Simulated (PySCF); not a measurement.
# A parent and its derivatives

Theory: TDDFT CAM-B3LYP/def2-SVPD, vertical, gas phase, core orbitals frozen in the response (PySCF). Geometries: GFN2-xTB; one conformer of each isolated species. Triplets are in the Tamm–Dancoff approximation. 'Strongest' means the level of largest summed f among the lowest 8 singlets; it needn't be the same kind of state in each.

Parent: `C[C@@H]1[SiH2]C[Si@H]1CCl`, with lowest singlet excitation energy 6.26 eV, lowest triplet energy 5.87 eV, oscillator strength of the strongest level 0.15, LUMO energy 0.67 eV, S1–T1 gap 0.39 eV. Its spectrum: 198 nm (f 0.032); 185 nm (f 0.018); 178 nm (f 0.004); 175 nm (f 0.001); 172 nm (f 0.007).

Question: Order the derivatives by their lowest singlet excitation, lowest first, with the shift from the parent.
A. C replaced by Si: `C[C@@H]1[SiH2]C[Si@H]1[SiH2]Cl`
B. terminal Cl group replaced by H: `C[C@@H]1[SiH2]C[Si@@H]1C`
C. C replaced by Si: `C[Si@@H]1[SiH2]C[Si@@H]1CCl`
D. CH2 replaced by C=O: `O=C[C@@H]1[SiH2]C[Si@@H]1CCl`

Answer: D (shift -1.82 eV), C (shift -0.83 eV), A (shift -0.64 eV), B (shift +0.11 eV).

| change | SMILES | Δ S1 (eV) | Δ T1 (eV) | Δ f (strongest) | Δ LUMO (eV) | Δ S1−T1 (eV) |
| --- | --- | --- | --- | --- | --- | --- |
| CH2 replaced by C=O | O=C[C@@H]1[SiH2]C[Si@@H]1CCl | -1.82 | -1.96 | -0.08 | -0.37 | +0.14 |
| C replaced by Si | C[Si@@H]1[SiH2]C[Si@@H]1CCl | -0.83 | -1.01 | -0.04 | -0.50 | +0.18 |
| C replaced by Si | C[C@@H]1[SiH2]C[Si@H]1[SiH2]Cl | -0.64 | -0.69 | 0.00 | -0.56 | +0.05 |
| terminal Cl group replaced by H | C[C@@H]1[SiH2]C[Si@@H]1C | +0.11 | +0.21 | -0.02 | +0.28 | -0.10 |

S1 falls most with CH2 replaced by C=O (-1.82 eV), and it rises most with terminal Cl group replaced by H (+0.11 eV). S1 is simply the lowest singlet of each species and needn't be the same kind of state throughout. Over these 4 changes the shifts of S1 and of the HOMO–LUMO gap correlate with r = 0.46.

Lowest levels of each derivative:
- `O=C[C@@H]1[SiH2]C[Si@@H]1CCl`: 4.43 eV (f 0.000); 6.51 eV (f 0.026); 6.57 eV (f 0.072)
- `C[Si@@H]1[SiH2]C[Si@@H]1CCl`: 5.43 eV (f 0.002); 5.96 eV (f 0.025); 6.09 eV (f 0.113)
- `C[C@@H]1[SiH2]C[Si@H]1[SiH2]Cl`: 5.62 eV (f 0.016); 6.06 eV (f 0.006); 6.60 eV (f 0.009)
- `C[C@@H]1[SiH2]C[Si@@H]1C`: 6.37 eV (f 0.007); 6.91 eV (f 0.001); 7.06 eV (f 0.006)

Without π bonds the low states are Rydberg-like; a valence basis with one diffuse set may place them up to an eV too high.

Time and hardware: 5 timed runs behind this (TDDFT CAM-B3LYP/def2-SVPD; inputs of 17 to 18 atoms) took 93 s to 2.4 min of wall time each (median 2.1 min), on one thread of Arm Neoverse N1. The hosts were shared with other jobs.
